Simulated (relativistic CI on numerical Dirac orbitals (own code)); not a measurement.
**What each ingredient does to the levels of Rn LX**

Base calculation: Dirac-Coulomb-Breit CI, KLI orbitals optimised for each configuration, a model potential for QED, unscaled Slater integrals.

Configuration list (outside the closed core [Ne]): 3s²3p⁶3d⁹, 3s²3p⁵3d¹⁰, 3s3p⁶3d¹⁰, 3s²3p⁶3d⁸4s, 3s²3p⁶3d⁸4p, 3s²3p⁴3d¹⁰4s, 3s²3p⁶3d⁸4d, 3s²3p⁴3d¹⁰4p, 3s²3p⁵3d⁹4s, 3s²3p⁶3d⁸4f, 3s²3p⁴3d¹⁰4d, 3s²3p⁵3d⁹4p, 3s3p⁵3d¹⁰4s, 3s²3p⁶3d⁷4s², 3s3p⁵3d¹⁰4p, 3s²3p⁵3d⁹4d, 3s²3p⁶3d⁷4s4p, 3s3p⁶3d⁹4s, 3s3p⁵3d¹⁰4d, 3s²3p⁵3d⁹4f, 3s²3p⁶3d⁸5s, 3p⁶3d¹⁰4s, 3s²3p⁶3d⁷4p², 3s²3p⁶3d⁷4s4d, 3s²3p⁶3d⁸5p, 3s3p⁶3d⁹4p, 3s²3p⁵3d⁸4s², 3p⁶3d¹⁰4p, 3s²3p⁶3d⁷4p4d, 3s²3p⁶3d⁸5d, 3s²3p⁶3d⁸5f, 3s²3p⁵3d⁸4s4p, 3s²3p⁶3d⁸5g, 3p⁶3d¹⁰4d, 3s3p⁶3d⁹4d, 3s²3p⁶3d⁷4d². Levels of other configurations are missing.

Variants: (1) Breit term removed. Shifts of the energy above 3s²3p⁶3d⁹ ²D5/2, in eV, for the lowest level and the first level of each name with at least 55 % of one term (blank where a level changes its place among those of its configuration and J or its character, or is not in the variant):

```
             Level     Base    Δ(1)
   3s²3p⁶3d⁹ ²D5/2     0.00    0.00
   3s²3p⁶3d⁹ ²D3/2   137.72   +2.48
 3s²3p⁵3d¹⁰ ²P°3/2   609.60   +4.33
 3s²3p⁵3d¹⁰ ²P°1/2  1267.21  +10.97
   3s3p⁶3d¹⁰ ²S1/2  1573.21   +4.57
 3s²3p⁶3d⁸4s ⁴F9/2  2351.94   +2.16
 3s²3p⁶3d⁸4s ²F7/2  2355.72   +1.97
 3s²3p⁶3d⁸4s ⁴F7/2  2488.89   +4.27
 3s²3p⁶3d⁸4s ⁴F5/2  2489.93   +4.07
 3s²3p⁶3d⁸4s ²G9/2  2506.59   +5.48
 3s²3p⁶3d⁸4s ²G7/2  2507.51   +5.22
 3s²3p⁶3d⁸4s ²P1/2  2509.85   +2.67
3s²3p⁶3d⁸4p ²P°1/2  2514.77   -2.78
3s²3p⁶3d⁸4p ²H°9/2  2631.81   +3.38
```

At this charge energies of transitions that change n are usually good to better than 1 %, and those within a shell (Δn = 0) to a few per cent.

Ionisation energy from the two ground configurations alone: base 6317.87 eV; Breit term removed 6323.72 eV. The NIST ASD value (theoretical) is 6318 eV.

LS names give the leading component of a level, which can be under half, so a name can repeat, a term be missing and a line seem to break the LS rules.

Of two timed runs behind this, the shorter took 2.4 s of wall time and the longer 3.4 s, on one thread (processor not recorded).
